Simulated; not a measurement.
`F[Si](Cl)(Cl)S[SiH2]Cl` + acetylene → `C#C[Si](F)(Cl)Cl` + `S[SiH2]Cl`  (formal exchange of groups at the Si–S bond)

Gas-phase electronic energies from the program, PBE0-D4/def2-TZVP geometries. CBS: MP2 limit from def2 TZ/QZ plus the TZ coupled-cluster correction, frozen cores. This one scheme is used for every species. DFT in def2-TZVPP. B3LYP here is the variant with VWN-RPA as its local correlation; programs differ in this. Each species was taken in one conformer, which may not be the lowest.

```
             level  ΔE (kcal/mol)
            PBE-D4            7.0
          B3LYP-D4            6.3
           ωB97M-V            6.7
            r2SCAN            5.4
    MP2/def2-TZVPP            5.8
SCS-MP2/def2-TZVPP            4.4
    MP2/def2-QZVPP            6.6
    CCSD/CBS(def2)            5.7
```

Question: What does CCSD(T)/CBS give? (An estimate is asked.)

Answer: the program gave: +6.3 kcal/mol. The listed levels differ from it by 0.7, 0.0, 0.4, -0.9, -0.5, -1.9, 0.3, -0.6 kcal/mol.

Largest T1 diagnostic among the species: 0.013.

The D4 term adds +3.6 kcal/mol with B3LYP and +2.0 kcal/mol with PBE0; it sums over pairs of atoms, weighted by their polarisabilities, and B3LYP, whose exchange is more repulsive, gets the larger term. In def2-TZVPP, CCSD(T) changes the Hartree–Fock value by +2.8 kcal/mol (the triples alone add +0.6 kcal/mol) and MP2 changes it by +3.7 kcal/mol.

CCSD(T)/CBS has its own doubt, a few kJ/mol and more with outer-core shells, so smaller differences from it don't rank the levels.

Wall-clock times of runs on species here (4 to 9 atoms): PBE-D4/def2-TZVPP single point (4 runs), 0.4 to 9 s each on 2 to 4 threads, plus one NVIDIA H100 GPU for one of the runs; PBE0-D4/def2-TZVP vibrational analysis (3 runs), 6 to 66 s each on 2 to 4 threads. The processor was AMD EPYC 7R13 (where recorded). Some hosts and some GPUs were shared, so the times are rough. The program was a development build.
